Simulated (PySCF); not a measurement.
Two species compared at the same levels of theory.

First species: C₇H₉N.
SMILES: `C=NC1=CCC=CC1`

Second species: CH₁₁ClSi₄.
Structure used (GFN2-xTB), in Å, numbered top down from 1:
```
atom  x, y, z in Å
Si1    2.6767    1.0932   -0.3274
Si2    1.6824   -0.8099    0.5387
Si3   -0.2292   -1.5356   -0.5822
Si4   -2.2809   -0.7100    0.1098
C5    -2.1716    1.2030    0.1866
Cl6   -0.8616    1.6699    1.3094
H7     3.4559    0.7825   -1.5307
H8     3.5949    1.7550    0.6009
H9     1.6885    2.0945   -0.7318
H10    1.3644   -0.6442    1.9655
H11    2.6605   -1.9148    0.5471
H12   -0.0831   -1.2247   -2.0183
H13   -0.3518   -3.0031   -0.5772
H14   -3.4519   -0.9461   -0.7492
H15   -2.6897   -1.1185    1.4584
H16   -3.0794    1.6665    0.5636
H17   -1.9310    1.6544   -0.7731
```

Levels: PBE0/def2-SVPD for dipole moment, HOMO energy, LUMO energy, HOMO–LUMO gap, static isotropic polarisability and electronic spatial extent ⟨r²⟩ about the centre of nuclear charge; TDDFT PBE0/def2-SVPD for lowest singlet excitation; TDA PBE0/def2-SVPD for lowest triplet excitation (Tamm–Dancoff); GFN2-xTB for rotational constant A and rotational constant C. Geometries: GFN2-xTB. Each species is one conformer at its optimised geometry, gas phase, non-relativistic unless stated. Electronic properties by PySCF.

The conformers computed, where there is a choice (atom-mapped SMILES and torsion angles):
- `[CH2:1]=[N:2][C:3]1=[CH:4][CH2:5][CH:6]=[CH:7][CH2:8]1`: C1–N2–C3–C4 -47°
- `[SiH3:1][SiH2:2][SiH2:3][SiH2:4][CH2:5][Cl:6]`: Si1–Si2–Si3–Si4 -90°, Si2–Si3–Si4–C5 51°, Si3–Si4–C5–Cl6 -58°

Task: Which has the higher rotational constant C?

Result: The first: 1.212 GHz against 0.571 GHz, a difference of 0.641 GHz.

Task: Which of the two has the higher HOMO–LUMO gap, and by how much?

Result: The second: 7.29 eV against 5.50 eV, a difference of 1.79 eV.

Task: Which of the two has the higher LUMO energy, and by how much?

Result: The second: -0.79 eV against -0.90 eV, a difference of 0.11 eV.

Task: Which has the higher dipole moment?

Result: The second: 1.44 D against 1.25 D, a difference of 0.19 D.

Task: Which of the two has the higher rotational constant A, and by how much?

Result: The first: 4.605 GHz against 1.412 GHz, a difference of 3.193 GHz.

Task: Which of the two has the higher ⟨r²⟩, and by how much?

Result: The second: 2057 bohr² against 993 bohr², a difference of 1064 bohr².

Task: Which has the higher static isotropic polarisability?

Result: The second: 144.5 au against 88.6 au, a difference of 55.9 au.

Task: Which of the two has the higher HOMO energy, and by how much?

Result: The first: -6.40 eV against -8.08 eV, a difference of 1.68 eV.

On the first: S1 lies 1.29 eV below the HOMO–LUMO gap; its leading configuration is HOMO→LUMO, weight 0.82. The polarisability is 13.12 Å³ as a volume (1 au = 0.148185 Å³), or 1.53 au for each of the 58 electrons.

On the second: A dipole of 1.44 D is allowed in C1, and pure rotational transitions are dipole-allowed. In wavenumbers S1 is 50500 cm⁻¹ (1 eV = 8065.54 cm⁻¹).

Of two timed runs behind this (TDDFT PBE0/def2-SVPD; inputs of 17 atoms), the shorter needed 44 s of wall time and the longer 46 s, on one thread of Arm Neoverse V1 or Arm Neoverse V2. The hosts were shared with other jobs, which can slow a run.
